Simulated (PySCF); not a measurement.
Ra(II) with more and more H2O

Computed with PySCF 2.14.0, BP86, def2-SVP on the ligands, density fitting, scalar-relativistic core potentials, no spin-orbit coupling, vacuum. The metal has CRENBL with ECP78. Each complex is relaxed within the symmetry of its template. Distances are means of the shortest metal–ligand contacts, charges and spins Mulliken's; removal energies are rigid, with the ligand's formal charge and no counterpoise, so too large; for an anion taken off a cation in vacuum most of it is the attraction of opposite charges, and multiply charged cations can part far more cheaply with an electron moved from ligand to metal.

```tsv
complex	point group	M–H2O (Å)	charge on M (e)	HOMO–LUMO gap (eV)	removal of one H2O (eV)	strongest infrared band, degenerate modes summed (cm⁻¹)	unstable modes (below −25 cm⁻¹)
[Ra(H2O)]2+	C2v	2.679	1.82	6.20	1.97	527	0
[Ra(H2O)9]2+	D3h	2.948	0.65	6.29	0.88	–	not given
```

(1) What does the calculation give for [Ra(H2O)2]2+?

Members with unstable modes aren't minima as they stand: saddle points kept by symmetry or, where the modes are soft, flat surfaces and noise. One start shape was tried for each, so a minimum needn't be the lowest isomer.

Results:

(1) point group: D2d, M–H2O (Å): 2.743, charge on M (e): 1.66, HOMO–LUMO gap (eV): 6.04, removal of one H2O (eV): 1.71, unstable modes (below −25 cm⁻¹): 2 (soft).
```xyz
7

Ra    0.0000    0.0000    0.0000
O     0.0000    0.0000    2.7432
H     0.5421    0.5421    3.3596
H    -0.5421   -0.5421    3.3596
O     0.0000    0.0000   -2.7432
H     0.5421   -0.5421   -3.3596
H    -0.5421    0.5421   -3.3596
```

Run times: 11 timed runs behind this (inputs of 4 to 28 atoms) took 0.1 s to 2.9 min of wall time each (median 8.7 s), on 2 to 4 threads of various Arm Neoverse and Intel Xeon processors. The hosts were shared, so the times are rough.
